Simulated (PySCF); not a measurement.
CH6MgOSi. Atoms are numbered in the order given.

```xyz
10

Mg     0.0000     0.0000     1.1881
C      0.0000     0.0000     3.2681
H      0.5767    -0.8469     3.6764
H     -1.0218    -0.0760     3.6764
H      0.4451     0.9229     3.6764
O      0.0000     0.0000    -0.6184
Si     0.0000     0.0000    -2.2524
H     -0.8903    -1.0744    -2.8050
H      1.3756    -0.2339    -2.8050
H     -0.4853     1.3083    -2.8050
```

The structure is a stationary point at PBE0-D3(BJ)/def2-SVP. The structure was generated by enumeration; whether it is a known compound was not checked. One conformer was computed; it need not be the lowest.

Method: B3LYP/def2-TZVP (PySCF).

ESP charges are fitted to the potential on shells at 1.4 to 2.0 van der Waals radii. Atomic charges (e):

```csv
atom,meta-Löwdin,IAO,ESP fit,Mulliken
Mg1,1.38,1.49,1.00,___
C2,-0.88,-1.02,-1.02,___
H3,0.11,0.13,0.19,0.13
H4,0.11,0.13,0.19,0.13
H5,0.11,0.13,0.19,0.13
O6,-1.16,-1.22,-0.62,-0.60
Si7,0.77,0.90,0.34,0.34
H8,-0.14,-0.18,-0.09,___
H9,-0.14,-0.18,-0.09,___
H10,-0.14,-0.18,-0.09,___
```

Q: Fill in the missing entries. (Estimate from the structure and the level; the computed values follow.)

A: 
- Mg1, Mulliken: 0.86
- C2, Mulliken: -0.74
- H8, Mulliken: -0.09
- H9, Mulliken: -0.09
- H10, Mulliken: -0.09
